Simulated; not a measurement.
Task: Species: Fl I. Configuration: [Rn] 5f14 6d10 7p4 (a chosen configuration; the ground configuration is not known). All-electron calculation, non-relativistic Kohn-Sham, PBEsol, spin-polarised, spherical densities, point nucleus; open shells are filled with parallel spins first (spin-orbit coupling, left out, can overturn this in heavy ions); relativity is left out, which matters for an element this heavy. Program: a radial shooting solver on a logarithmic mesh with Libxc functionals. Some entries of the table are withheld. Estimate them.

orbital  occ.  eigenvalue (eV)  <r> (bohr)
1s up       1        -156768.0     0.01325
1s down     1        -156768.0     0.01325
2s up       1        -28414.91     0.05502
2s down     1        -28414.90     0.05502
2p up       3        -27684.90     0.04628
2p down     3        -27684.89     0.04628
3s up       1        -7710.095      0.1348
3s down     1        -7710.090      0.1348
3p up       3        -7335.391      0.1272
3p down     3        -7335.383      0.1272
3d up       5        -6633.976      0.1093
3d down     5        -6633.970      0.1093
4s up       1        -2204.090      0.2774
4s down     1        -2204.079      0.2774
4p up       3        -2018.257      0.2741
4p down     3        -2018.246      0.2741
4d up       5        -1668.338      0.2649
4d down     5        -1668.328      0.2649
4f up       7        -1174.465      0.2431
4f down     7        -1174.455      0.2431
5s up       1        -554.7531      0.5390
5s down     1        -554.7341      0.5390
5p up       3        -472.4598      0.5505
5p down     3        -472.4396      0.5505
5d up       5        -322.2601      0.5776
5d down     5        -322.2370      0.5776
5f up       7        -128.1548      0.6462
5f down     7        -128.1246      0.6461
6s up       1         -98.2420       1.111
6s down     1         -98.1877       1.110
6p up       3         -70.0058       1.195
6p down     3         -69.9430       1.194
6d up       5              (1)       1.484
6d down     5              (2)       1.475
7p up       3          -4.9212       3.477
7p down     1          -3.8403       3.555

Result: 
(1) 6d up eigenvalue (eV): -24.8819
(2) 6d down eigenvalue (eV): -24.7054

The calculation behind this took 0.16 s of wall time on one thread (processor not recorded).
